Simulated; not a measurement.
## One arrangement of a pair

The pair of H₂Te (SMILES [TeH2], atoms 1–3) and OCS (SMILES O=C=S, atoms 4–6), both closed shells, in one local arrangement (a lower one may exist), relaxed at PBE0-D4/def2-TZVP:

```xyz
6
angstrom
Te 0.3612 -0.5756 -1.7704
H 0.7690 0.4776 -2.9818
H -1.0948 0.1878 -1.5797
O -0.8512 -0.8793 1.6288
C -0.0988 -0.1182 2.0600
S 0.9145 0.9077 2.6431
```

Basis: def2-TZVPPD, with def2-QZVPPD for the basis limit; cores frozen in the correlated methods. Filled d shells of the heavier atoms are correlated. Core potentials replace the inner electrons of the atoms past krypton. The def2 sets are not built for correlating such inner shells, so the correlated values are less sure here. B3LYP uses VWN-RPA correlation. Extrapolation: Hartree–Fock as exp(−7.88 √X), correlation as X^−2.97. Interaction energies count from these two fragments, frozen as in the pair, with the counterpoise correction; negative means bound.

(1) What is the interaction energy by CCSD(T) at an estimated basis limit (MP2 extrapolated from triple and quadruple zeta, plus CCSD(T) − MP2 in triple zeta)? (To be estimated.)

(2) Which atoms make the shortest contact between the fragments?

The T1 diagnostic stays at or below 0.021.

Answers

(1) Computed: -1.40 kcal/mol. Hartree–Fock alone gives 0.51 kcal/mol at the basis limit, so without correlation the pair would not bind at this distance. It counts from the two fragments frozen as in the pair.

The same quantity by other methods in triple zeta, and each one's difference from that estimate:
```json
{"method": "PBE-D4", "E_int (kcal/mol)": "-1.65", "difference": "-0.25"}
{"method": "revPBE-D4", "E_int (kcal/mol)": "-1.60", "difference": "-0.19"}
{"method": "BLYP-D4", "E_int (kcal/mol)": "-1.65", "difference": "-0.25"}
{"method": "r2SCAN-D4", "E_int (kcal/mol)": "-1.25", "difference": "0.16"}
{"method": "B97M-V", "E_int (kcal/mol)": "-1.26", "difference": "0.14"}
{"method": "PBE0-D4", "E_int (kcal/mol)": "-1.56", "difference": "-0.15"}
{"method": "B3LYP-D4", "E_int (kcal/mol)": "-1.70", "difference": "-0.29"}
{"method": "HSE06-D4", "E_int (kcal/mol)": "-1.55", "difference": "-0.15"}
{"method": "wB97X-V", "E_int (kcal/mol)": "-1.32", "difference": "0.08"}
{"method": "wB97M-V", "E_int (kcal/mol)": "-1.34", "difference": "0.07"}
{"method": "B2PLYP", "E_int (kcal/mol)": "-0.44", "difference": "0.96"}
{"method": "HF", "E_int (kcal/mol)": "0.51", "difference": "1.91"}
{"method": "MP2", "E_int (kcal/mol)": "-1.47", "difference": "-0.06"}
{"method": "CCSD", "E_int (kcal/mol)": "-0.82", "difference": "0.59"}
{"method": "CCSD(T)", "E_int (kcal/mol)": "-1.12", "difference": "0.29"}
```
Differences are method less estimate.

(2) H3 and O4, 3.39 Å apart.

Basis-set superposition shift (counterpoise-corrected less uncorrected): CCSD(T) 0.60; MP2 0.59; HF 0.02; PBE0-D4 0.02; wB97M-V 0.04 kcal/mol.

For scale, one of the runs: CCSD(T)/def2-TZVPPD, 221 basis functions, launched by `dft run in.yaml --threads 4 --pin off --events-out ev --progress --plain --max-ram 9574MiB`. Hardware: 4 CPU threads of an Arm Neoverse V1, shared host. Wall time 110 s; peak host memory 3.8 GiB.
